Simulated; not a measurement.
Ds3+, 107 electrons, occupied as [Rn] 5f14 6d6 7s1 (not the ground configuration). Method: scalar-relativistic Kohn-Sham, PBE, spin-polarised, spherical densities, finite nucleus; open shells are filled with parallel spins first (spin-orbit coupling, left out, can overturn this in heavy ions); Fermi nuclear charge, rms radius 6.05 fm (estimated from 0.836 A^(1/3) + 0.57 fm); computed with a radial shooting solver on a logarithmic mesh with Libxc functionals.

Normalised radial functions P(r) = r R(r), r in bohr:

```
   r/bohr * 5f up, o 5f down, + 7s down (the largest magnitude, 1.28, reaches the edge; | marks zero, & curves that meet)
 0.001809                             &+
 0.002471                             & +
 0.003349                             & +
 0.004538                             &+
   0.0062                             &+
 0.008403                             &+
  0.01139                             &
  0.01556                            +&
  0.02108                           + &
  0.02858                           + &
  0.03904                            +|&
  0.05291                             |+&
   0.0717                             |  + &
  0.09796                             | +      &
   0.1328                            +|            &
   0.1799                         +   |              &
   0.2458                            +|         &
   0.3331                         &   |    +
   0.4515          &                  |   +
   0.6119  &                     +    |
   0.8359      &             +        |
    1.133               &             +
    1.535                       &     |           +
    2.098                           & |                +
    2.843                             &           +
    3.853                             &    +
    5.263                             &+
    7.133                             &
```

5f up: eigenvalue -91.128 eV, 1 radial node at r = 0.310 bohr, <r> = 0.752 bohr, 90 % of the charge inside 1.14 bohr. 5f down: eigenvalue -90.553 eV, 1 radial node at r = 0.310 bohr, <r> = 0.748 bohr, 90 % of the charge inside 1.13 bohr. 7s down (empty): eigenvalue -34.045 eV, 6 radial nodes at r = 0.0106, 0.0462, 0.120, 0.260, 0.528, 1.14 bohr, <r> = 2.27 bohr, 90 % of the charge inside 3.23 bohr.

Timing: the run behind this took 0.47 s (wall time) on one thread (processor not recorded).
